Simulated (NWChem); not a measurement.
```
            SMILES   formula       geometry optimised at
-  ---------------  --------  --------------------------
A  O[Si@@H](F)OC=O  CH3FO3Si  B3LYP/6-31G* (spherical d)
B    F[Si]1(O)OCO1  CH3FO3Si  B3LYP/6-31G* (spherical d)
C       FC[SiH2]CF  C2H6F2Si               PBE0/def2-SVP
D     C[Si@H](F)CF  C2H6F2Si               PBE0/def2-SVP
```

### Question
Rank by dipole moment, lowest first, as NWChem gives it at B3LYP/def2-TZVP. Flexible species stand in one conformer each, which need not be the lowest.

### Answer
B (0.71 D), C (1.51 D), A (2.01 D), D (3.03 D)
